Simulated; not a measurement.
The nobelium ion No+, 101 electrons, occupied as [Rn] 5f14 7s1.

All-electron calculation, scalar-relativistic Kohn-Sham, PBEsol, spin-polarised, spherical densities, finite nucleus; open shells are filled with parallel spins first (spin-orbit coupling, left out, can overturn this in heavy ions); Fermi nuclear charge, rms radius 5.9 fm (estimated from 0.836 A^(1/3) + 0.57 fm). Program: a radial shooting solver on a logarithmic mesh with Libxc functionals.

Energy parts (hartree):
total: -36533.0511
kinetic: 45139.5103
electron-nucleus: -94492.8369
Hartree: 13383.4359
exchange-correlation: -563.1604

Orbitals (lengths in bohr, moments of r in powers of bohr):
orbital,occ.,eigenvalue (hartree),<1/r>,<r>
1s up,1,-5508.668,149.8,0.01162
1s down,1,-5508.668,149.8,0.01162
2s up,1,-1073.477,35.38,0.04871
2s down,1,-1073.477,35.38,0.04871
2p up,3,-854.7911,27.62,0.04692
2p down,3,-854.7910,27.62,0.04692
3s down,1,-279.7223,12.88,0.1261
3s up,1,-279.7223,12.88,0.1261
3p down,3,-220.3975,10.75,0.1329
3p up,3,-220.3974,10.75,0.1329
3d down,5,-176.9220,9.832,0.1216
3d up,5,-176.9220,9.832,0.1216
4s up,1,-75.40996,5.650,0.2703
4s down,1,-75.40985,5.650,0.2703
4p up,3,-56.11819,4.813,0.2960
4p down,3,-56.11804,4.813,0.2960
4d up,5,-39.55266,4.336,0.3057
4d down,5,-39.55249,4.336,0.3057
4f up,7,-23.01125,3.996,0.2945
4f down,7,-23.01116,3.996,0.2945
5s down,1,-17.59994,2.630,0.5455
5s up,1,-17.59981,2.630,0.5455
5p down,3,-11.36712,2.219,0.6211
5p up,3,-11.36695,2.219,0.6211
5d down,5,-5.64078,1.865,0.7161
5d up,5,-5.64077,1.865,0.7161
6s up,1,-2.60180,1.103,1.207
6s down,1,-2.60053,1.104,1.206
6p up,3,-1.20550,0.8264,1.564
6p down,3,-1.19960,0.8304,1.555
5f up,7,-0.47276,1.279,1.057
5f down,7,-0.47093,1.283,1.051
7s up,1,-0.37289,0.3674,3.381
7s down,0,-0.33760,0.3708,3.358

The highest occupied level is 7s up at -10.147 eV. Summed over all electrons, <r^2> = 64.68 bohr^2, which gives a Langevin (diamagnetic) susceptibility term of -51.2 x 10^-6 cm^3/mol. The density falls to 0.001 e/bohr^3 at r = 4.27 bohr.

The calculation behind this took 0.4 s (wall time) on one thread (processor not recorded).
